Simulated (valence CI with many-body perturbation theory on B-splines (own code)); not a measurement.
## Og XLVIII: what the settings do

Calculated by valence CI with perturbative core correlation (CI+MBPT): three valence electrons over a frozen Dirac-Fock core [Xe] 4f14, a basis of 6 s, 6 p, 5 d, 5 f, 1 g functions for each j, with the one-electron correlation potential Σ1, the two-electron term Σ2, the three-electron term Σ3, Breit, model QED; selected CI, second order for the rest, scaled by the run's own slope (own B-spline code, finite nucleus).

The last digits are not significant, and no measured levels were compared; by estimate large intervals hold to a few tenths of a per cent, small ones and those within an open d or f shell to about a per cent. The list stops below the first excitations out of the core. Only levels of the ground parity were solved; by the run's estimate the other parity begins above the list, which can be wrong where configurations are misplaced. The start configuration was taken from a lighter ion of the sequence.

The reference run has the lowest level (5d3/2^3) J=3/2 and an ionisation energy of 1932.56 eV. Its largest variational space holds 2227 state functions.

Levels are named by their leading jj configuration (3d3/2^4 stands for four electrons in 3d with j = 3/2), which in mixed levels can hold well under half, so a name can repeat and another be missing. Letters in brackets count levels of one name in rising energy.

Changed runs:
A. size limit of the variational space 10000 → 1500; QED terms on → off
B. logarithmic knot step 0.27 → 0.33
C. Breit term on → off; QED terms on → off
D. scale of Σ1 1 → -1 (bad on purpose)

Excitation energies of the reference run in cm⁻¹, and shifts in cm⁻¹:

```
                    Level  Reference      A        B       C       D
(5d3/2^2 5d5/2) J=5/2 [a]     427099   -867     -3.9   +4904   -5618
    (5d3/2^2 5d5/2) J=3/2     441621   -864     -3.8   +4752   -5605
    (5d3/2^2 5d5/2) J=1/2     458046   -866     -3.6   +4831   -5614
    (5d3/2^2 5d5/2) J=9/2     458158   -866     -3.1   +5561   -5629
    (5d3/2^2 5d5/2) J=7/2     459301   -870     -3.3   +5339   -5644
(5d3/2^2 5d5/2) J=5/2 [b]     527526   -874     -2.2   +4798   -5660
(5d3/2 5d5/2^2) J=7/2 [a]     879583  -1733     -7.1   +9841  -11213
    (5d3/2 5d5/2^2) J=9/2     896215  -1737     -6.7  +10241  -11243
(5d3/2 5d5/2^2) J=3/2 [a]     906584  -1735     -6.6   +9494  -11217
    (5d3/2 5d5/2^2) J=1/2     915329  -1737     -6.5   +9585  -11228
(5d3/2 5d5/2^2) J=5/2 [a]     915550  -1731     -6.7   +9604  -11202
   (5d3/2 5d5/2^2) J=11/2     923534  -1737     -6.1  +10600  -11249
   Ionisation energy (eV)    1932.56  -0.14  -0.0073   +1.75   -5.74
```

Cost: 5 timed runs behind this took 39 to 47 s of wall time each (median 44 s), on one thread of Arm Neoverse V2. The hosts were shared, so the times are rough.
